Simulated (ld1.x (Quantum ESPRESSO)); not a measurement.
# Co: TM pseudisation with BLYP, scalar-relativistic reference atom.

Input for ld1.x (Quantum ESPRESSO) 7.5:

```
&input
   title='Co', zed=27., rel=1, dft='BLYP', iswitch=3,
   config='[Ar] 3d7.5 4s1.5 4p0',
   nld=3, rlderiv=1.30, eminld=-9.0, emaxld=5.0, deld=0.04
 /
 &inputp
   pseudotype=2, tm=.true., lloc=1,
   nlcc=.false.,
   file_pseudopw='Co.UPF', file_wfcaegen='ae.wfc', file_wfcncgen='nc.wfc', file_beta='beta', file_chi='chi'
 /
3
3S  1  0   2.00   0.00  0.85  0.85  0.0
3D  3  2   7.50   0.00  1.20  1.20  0.0
3P  2  1   6.00   0.00  1.10  1.10  0.0
 &test
   configts(1)='3s2 3p6 3d7.5 4s1.5 4p0'
 /
```

Command:

```bash
ld1.x < Co.in > Co.out
```

Resulting log (shortened: banner, matrices, multipoles, cross overlaps and the repeated all-electron block are left out):

```
Program LD1 v.7.5
     --------------------------- All-electron run ----------------------------

     Co
     scalar relativistic calculation

     atomic number is 27.00
     dft =BLYP   lsd =0 sic =0 latt =0  beta=0.20 tr2=1.0E-14
     Exchange-correlation= BLYP
                           (   1   3   1   3   0   0   0)
     mesh =1193 r(mesh) =  99.89935 a.u. xmin = -7.00 dx = 0.01250
     1 Ry =  13.60569312 eV, c = 137.03599908

     n l     nl                  e(Ry)          e(Ha)          e(eV)
     1 0     1S 1( 2.00)      -558.0706      -279.0353     -7592.9368
     2 0     2S 1( 2.00)       -65.8708       -32.9354      -896.2178
     2 1     2P 1( 6.00)       -56.4037       -28.2019      -767.4118
     3 0     3S 1( 2.00)        -7.3169        -3.6585       -99.5520
     3 1     3P 1( 6.00)        -4.6262        -2.3131       -62.9424
     3 2     3D 1( 7.50)        -0.4387        -0.2194        -5.9689
     4 0     4S 1( 1.50)        -0.3579        -0.1790        -4.8696
     4 1     4P 1( 0.00)        -0.0740        -0.0370        -1.0063

     final scf error:  7.8E-15 reached in  28 iterations

     Etot =   -2787.038496 Ry,   -1393.519248 Ha,  -37919.590503 eV

     Ekin =    2823.149240 Ry,    1411.574620 Ha,   38410.902199 eV
     Encl =   -6680.298012 Ry,   -3340.149006 Ha,  -90890.084722 eV
     Eh   =    1189.638747 Ry,     594.819373 Ha,   16185.859714 eV
     Exc  =    -119.528471 Ry,     -59.764235 Ha,   -1626.267694 eV

     normalization and overlap integrals

     s(1S/1S) =  1.000000  <r> =   0.0562  <r2> =    0.0042  r(max) =   0.0366
     s(2S/2S) =  1.000000  <r> =   0.2555  <r2> =    0.0771  r(max) =   0.2131
     s(2P/2P) =  1.000000  <r> =   0.2249  <r2> =    0.0621  r(max) =   0.1723
     s(3S/3S) =  1.000000  <r> =   0.7755  <r2> =    0.6953  r(max) =   0.6648
     s(3P/3P) =  1.000000  <r> =   0.8195  <r2> =    0.7944  r(max) =   0.6816
     s(3D/3D) =  1.000000  <r> =   1.1257  <r2> =    1.7656  r(max) =   0.6731
     s(4S/4S) =  1.000000  <r> =   2.9972  <r2> =   10.5538  r(max) =   2.3790
     s(4P/4P) =  1.000000  <r> =   4.8495  <r2> =   28.9379  r(max) =   3.5049

     ------------------------ End of All-electron run ------------------------

     --------------------- Generating NC pseudopotential ---------------------

      Generating local pot.: lloc=1, matching radius rcloc =   1.1000

      Wfc   3S  rcut= 0.843  Using Troullier-Martins method

      Wfc   3D  rcut= 1.196  Using Troullier-Martins method

     ------------------- End of pseudopotential generation -------------------

     Computing logarithmic derivative in   1.29749
     Message from routine run_pseudo:
     Warning: convergence not achieved
     Computing logarithmic derivative in   1.29749
     Computing the partial wave expansion
     R is outside the sphere for l=    0 j= 0.00
       no projector for channel:   1
     R is outside the sphere for l=    2 j= 0.00

     ---------------------- Testing the pseudopotential ----------------------

     Co
     scalar relativistic calculation

     atomic number is 27.00   valence charge is 17.00
     dft =BLYP   lsd =0 sic =0 latt =0  beta=0.20 tr2=1.0E-14
     mesh =1193 r(mesh) =  99.89935 xmin = -7.00 dx = 0.01250

     n l     nl             e AE (Ry)        e PS (Ry)    De AE-PS (Ry)
     1 0     3S   1( 2.00)       -7.31694       -7.31711        0.00017
     2 1     3P   1( 6.00)       -4.62618       -4.62621        0.00003
     3 2     3D   1( 7.50)       -0.43870       -0.43871        0.00000
     2 0     4S   1( 1.50)       -0.35791       -0.36494        0.00702  !
     3 1     4P   1( 0.00)       -0.07396       -0.07479        0.00083

     eps = 5.3E-11  iter =201

     Etot =   -2787.038496 Ry,   -1393.519248 Ha,  -37919.590503 eV
     Etotps =  -289.180895 Ry,    -144.590448 Ha,   -3934.506518 eV

     Ekin =     157.800982 Ry,      78.900491 Ha,    2146.991733 eV
     Encl =    -648.403806 Ry,    -324.201903 Ha,   -8821.983200 eV
     Ehrt =     251.712076 Ry,     125.856038 Ha,    3424.717268 eV
     Ecxc =     -29.449682 Ry,     -14.724841 Ha,    -400.683330 eV
     Epseu=     -20.840466 Ry,     -10.420233 Ha,    -283.548989 eV

     ---------------------- End of pseudopotential test ----------------------
```

Generation and configuration tests took about 4 s on one core of a shared server CPU.

Transferability test of the new file with ld1.x, input:

```
&input
   title='Co', zed=27., rel=1, dft='BLYP', iswitch=2,
   config='[Ar] 3d7.5 4s1.5 4p0'
 /
 &test
   file_pseudo='Co.UPF', nconf=8,
   configts(1)='3s2 3p6 3d7.5 4s1.5 4p0',
   configts(2)='3s2 3p6 3d7 4s2 4p0',
   configts(3)='3s2 3p6 3d7 4s1 4p0',
   configts(4)='3s2 3p6 3d7 4s0 4p0',
   configts(5)='3s2 3p6 3d5 4s0 4p0',
   configts(6)='3s1 3p6 3d7 4s2 4p0',
   configts(7)='3s2 3p6 3d8 4s1 4p0',
   configts(8)='3s2 3p6 3d7 4s0 4p2'
 /
```

```bash
ld1.x < Co.test.in > Co.test.out
```

Pseudopotential blocks of its output, shortened (energy terms left out; the distinct warnings before each block abridged to one line each):

```
     Warning: convergence not achieved
     ---------------------- Testing the pseudopotential ----------------------

     n l     nl             e AE (Ry)        e PS (Ry)    De AE-PS (Ry)
     1 0     3S   1( 2.00)       -7.31694       -7.31711        0.00017
     2 1     3P   1( 6.00)       -4.62618       -4.62621        0.00003
     3 2     3D   1( 7.50)       -0.43870       -0.43871        0.00000
     2 0     4S   1( 1.50)       -0.35791       -0.36494        0.00702  !
     3 1     4P   1( 0.00)       -0.07396       -0.07479        0.00083

     eps = 1.9E-11  iter =201

     Etot =   -2787.038496 Ry,   -1393.519248 Ha,  -37919.590503 eV
     Etotps =  -289.180895 Ry,    -144.590448 Ha,   -3934.506518 eV

     ---------------------- End of pseudopotential test ----------------------

          Warning: convergence not achieved
     ---------------------- Testing the pseudopotential ----------------------

     n l     nl             e AE (Ry)        e PS (Ry)    De AE-PS (Ry)
     1 0     3S   1( 2.00)       -7.50543       -7.50349       -0.00195
     2 1     3P   1( 6.00)       -4.80938       -4.80754       -0.00184
     3 2     3D   1( 7.00)       -0.59570       -0.59289       -0.00281
     2 0     4S   1( 2.00)       -0.39797       -0.40511        0.00714  !
     3 1     4P   1( 0.00)       -0.09063       -0.09121        0.00059

     eps = 6.2E-12  iter =201

     Etot =   -2786.969724 Ry,   -1393.484862 Ha,  -37918.654809 eV
     Etotps =  -289.116343 Ry,    -144.558172 Ha,   -3933.628246 eV
     dEtot_ae =       0.068772 Ry
     dEtot_ps =       0.064552 Ry,   Delta E=       0.004220 Ry

     ---------------------- End of pseudopotential test ----------------------

          Warning: convergence not achieved
     ---------------------- Testing the pseudopotential ----------------------

     n l     nl             e AE (Ry)        e PS (Ry)    De AE-PS (Ry)
     1 0     3S   1( 2.00)       -8.15829       -8.16187        0.00358
     2 1     3P   1( 6.00)       -5.46300       -5.46653        0.00352
     3 2     3D   1( 7.00)       -1.24336       -1.24618        0.00282
     2 0     4S   1( 1.00)       -0.94505       -0.95738        0.01233  !
     3 1     4P   1( 0.00)       -0.55498       -0.55871        0.00373

     eps = 4.0E-11  iter =201

     Etot =   -2786.305024 Ry,   -1393.152512 Ha,  -37909.611099 eV
     Etotps =  -288.441886 Ry,    -144.220943 Ha,   -3924.451782 eV
     dEtot_ae =       0.733473 Ry
     dEtot_ps =       0.739009 Ry,   Delta E=      -0.005537 Ry

     ---------------------- End of pseudopotential test ----------------------

          Warning: convergence not achieved
     ---------------------- Testing the pseudopotential ----------------------

     n l     nl             e AE (Ry)        e PS (Ry)    De AE-PS (Ry)
     1 0     3S   1( 2.00)       -8.91675       -8.92727        0.01052  !
     2 1     3P   1( 6.00)       -6.22171       -6.23190        0.01019  !
     3 2     3D   1( 7.00)       -1.99098       -2.00071        0.00973  !
     2 0     4S   1( 0.00)       -1.55999       -1.57841        0.01842  !
     3 1     4P   1( 0.00)       -1.10054       -1.10850        0.00796  !

     eps = 9.2E-12  iter =201

     Etot =   -2785.057458 Ry,   -1392.528729 Ha,  -37892.637100 eV
     Etotps =  -287.178941 Ry,    -143.589470 Ha,   -3907.268541 eV
     dEtot_ae =       1.981039 Ry
     dEtot_ps =       2.001954 Ry,   Delta E=      -0.020916 Ry

     ---------------------- End of pseudopotential test ----------------------

          Warning: convergence not achieved
     ---------------------- Testing the pseudopotential ----------------------

     n l     nl             e AE (Ry)        e PS (Ry)    De AE-PS (Ry)
     1 0     3S   1( 2.00)      -11.93492      -11.94990        0.01498  !
     2 1     3P   1( 6.00)       -9.20199       -9.21800        0.01600  !
     3 2     3D   1( 5.00)       -4.84462       -4.84807        0.00345
     2 0     4S   1( 0.00)       -3.36473       -3.40401        0.03928  !
     3 1     4P   1( 0.00)       -2.72509       -2.74495        0.01986  !

     eps = 9.6E-12  iter =201

     Etot =   -2778.354512 Ry,   -1389.177256 Ha,  -37801.438877 eV
     Etotps =  -280.458250 Ry,    -140.229125 Ha,   -3815.828879 eV
     dEtot_ae =       8.683984 Ry
     dEtot_ps =       8.722646 Ry,   Delta E=      -0.038661 Ry

     ---------------------- End of pseudopotential test ----------------------

          Warning: convergence not achieved
     ---------------------- Testing the pseudopotential ----------------------

     n l     nl             e AE (Ry)        e PS (Ry)    De AE-PS (Ry)
     1 0     3S   1( 1.00)       -8.74490       -8.74410       -0.00081
     2 1     3P   1( 6.00)       -6.03302       -6.03123       -0.00179
     3 2     3D   1( 7.00)       -1.74176       -1.73872       -0.00304
     2 0     4S   1( 2.00)       -1.07462       -1.08777        0.01316  !
     3 1     4P   1( 0.00)       -0.63744       -0.64035        0.00290

     eps = 4.2E-11  iter =201

     Etot =   -2778.869280 Ry,   -1389.434640 Ha,  -37808.442657 eV
     Etotps =  -281.015764 Ry,    -140.507882 Ha,   -3823.414248 eV
     dEtot_ae =       8.169216 Ry
     dEtot_ps =       8.165131 Ry,   Delta E=       0.004085 Ry

     ---------------------- End of pseudopotential test ----------------------

          Warning: convergence not achieved
     ---------------------- Testing the pseudopotential ----------------------

     n l     nl             e AE (Ry)        e PS (Ry)    De AE-PS (Ry)
     1 0     3S   1( 2.00)       -7.15793       -7.15943        0.00151
     2 1     3P   1( 6.00)       -4.47141       -4.47262        0.00121
     3 2     3D   1( 8.00)       -0.30824       -0.31006        0.00181
     2 0     4S   1( 1.00)       -0.32259       -0.32957        0.00697  !
     3 1     4P   1( 0.00)       -0.05973       -0.06080        0.00107

     eps = 5.0E-12  iter =201

     Etot =   -2787.054215 Ry,   -1393.527108 Ha,  -37919.804369 eV
     Etotps =  -289.193580 Ry,    -144.596790 Ha,   -3934.679109 eV
     dEtot_ae =      -0.015719 Ry
     dEtot_ps =      -0.012685 Ry,   Delta E=      -0.003034 Ry

     ---------------------- End of pseudopotential test ----------------------

          Warning: convergence not achieved
     ---------------------- Testing the pseudopotential ----------------------

     n l     nl             e AE (Ry)        e PS (Ry)    De AE-PS (Ry)
     1 0     3S   1( 2.00)       -7.75758       -7.76147        0.00389
     2 1     3P   1( 6.00)       -5.06192       -5.06573        0.00381
     3 2     3D   1( 7.00)       -0.84028       -0.84312        0.00285
     2 0     4S   1( 0.00)       -0.55239       -0.56317        0.01078  !
     3 1     4P   1( 2.00)       -0.19624       -0.19861        0.00238

     eps = 1.4E-11  iter =201

     Etot =   -2786.303085 Ry,   -1393.151543 Ha,  -37909.584725 eV
     Etotps =  -288.434601 Ry,    -144.217300 Ha,   -3924.352664 eV
     dEtot_ae =       0.735411 Ry
     dEtot_ps =       0.746295 Ry,   Delta E=      -0.010883 Ry

     ---------------------- End of pseudopotential test ----------------------
```
